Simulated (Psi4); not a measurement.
The aim was a calculation of H₃B (SMILES B), singlet, at a GFN2-xTB geometry with HF/pcseg-1 run with Psi4 1.11.

The Psi4 input:
```
memory 2 MB

molecule {
0 1
B 
H  1 1.164459
H  1 1.164459 2 120.000000
H  1 1.164459 3 120.000000 2 180.000000
}

set basis pcseg-1

energy('scf')
print_variables()
```

It wrote (shortened):

```
Traceback (most recent call last):
  File "psi4", line 357, in <module>
  File "site-packages/psi4/driver/inputparser.py", line 702, in process_input
  File "__init__.py", line 208, in sub
  File "site-packages/psi4/driver/inputparser.py", line 258, in process_memory_command
  File "site-packages/psi4/driver/p4util/util.py", line 215, in set_memory
psi4.driver.p4util.exceptions.ValidationError: set_memory(): Requested 1.91 MiB (2.0 MB); minimum 250 MiB (263 MB). Please, sir, I want some more.
```

What went wrong, and how is it mended?

The memory is far too small. The program stops before any SCF cycle: `psi4.driver.p4util.exceptions.ValidationError: set_memory(): Requested 1.91 MiB (2.0 MB); minimum 250 MiB (263 MB). Please, sir, I want some more.`. Mend: memory 2 GB.
```diff
-memory 2 MB
+memory 2 GB
```
The mended run converges to -26.38293 Eh.
